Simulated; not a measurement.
Polarisabilities and homonuclear dispersion coefficients (atomic units). Code: a radial shooting solver on a logarithmic mesh with Libxc functionals. Model: scalar-relativistic Kohn-Sham, LB94 model potential, spin-polarised, spherical densities, finite nucleus; open shells are filled with parallel spins first (spin-orbit coupling, left out, can overturn this in heavy ions); Fermi nuclear charge, rms radius of each element as measured or else 0.836 A^(1/3) + 0.57 fm. Response by self-consistent Sternheimer equations with the Hartree and adiabatic LDA kernel, the relativistic mass of each level held fixed and spin-orbit coupling left out. For heavy and open-shell atoms this level of theory can miss by tens of per cent. "Uncoupled" leaves out the induced potential. Quadrupole and octupole values are given only where no p, d or f shell is open.

species,configuration,alpha1 (bohr^3),"alpha1, uncoupled",C6,recommended alpha1
Ru+,[Kr] 4d7,13.94,21.57,88.31,-
Rn+,[Hg] 6p5,21.44,35.64,215.7,-
Sg2+,[Rn] 5f14 6d3 7s1,19.67,32.32,162.4,-
Th,[Rn] 6d2 7s2,119.6,217.1,2023,217 +/- 54
Tl,[Hg] 6p1,49.23,73.06,471.6,50 +/- 2
At,[Hg] 6p5,37.01,60.91,444.7,42 +/- 4

Recommended values: Schwerdtfeger and Nagle, table of static dipole polarisabilities (2023 update), measured or computed.

Time and hardware: 6 timed runs behind this took 2.2 to 4.8 s of wall time each (median 2.4 s), on one thread (processor not recorded).
